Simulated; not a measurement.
Sn2+, 48 electrons, occupied as [Kr] 4d10 5s2. All-electron calculation, Dirac Kohn-Sham, PBE, spin-unpolarised, spherical densities, finite nucleus; Fermi nuclear charge, rms radius 4.6519 fm. Program: a radial shooting solver on a logarithmic mesh with Libxc functionals.

Normalised radial functions P(r) = r R(r) (large component), r in bohr:

r          3d5/2    4d3/2
0.002058  0.0000   0.0000
0.002745  0.0001   0.0001
0.003661  0.0002   0.0001
0.004883  0.0004   0.0002
0.006512  0.0010   0.0005
0.008686  0.0022   0.0010
0.01158   0.0049   0.0022
0.01545   0.0108   0.0047
0.02061   0.0234   0.0099
0.02749   0.0495   0.0206
0.03666   0.1014   0.0413
0.04889   0.1986   0.0794
0.06521   0.3679   0.1445
0.08698   0.6346   0.2441
0.1169    1.0118   0.3769
0.156     1.4211   0.5007
0.208     1.7377   0.5456
0.2775    1.7926   0.4175
0.3701    1.5015   0.0674
0.4936    0.9741  -0.4297
0.6583    0.4622  -0.8703
0.878     0.1482  -1.0424
1.171     0.0291  -0.9040
1.562     0.0031  -0.6002
2.083     0.0001  -0.3054
2.779     0.0000  -0.1133
3.706     0.0000  -0.0279
4.943     0.0000  -0.0040
6.592     0.0000  -0.0003
8.793     0.0000  0.0000

3d5/2: eigenvalue -486.95 eV, 0 radial nodes, <r> = 0.316 bohr, 90 % of the charge inside 0.498 bohr. 4d3/2: eigenvalue -43.826 eV, 1 radial node at r = 0.386 bohr, <r> = 1.08 bohr, 90 % of the charge inside 1.68 bohr.

Cost: the run behind this needed 0.12 s (wall time) on one thread (processor not recorded).
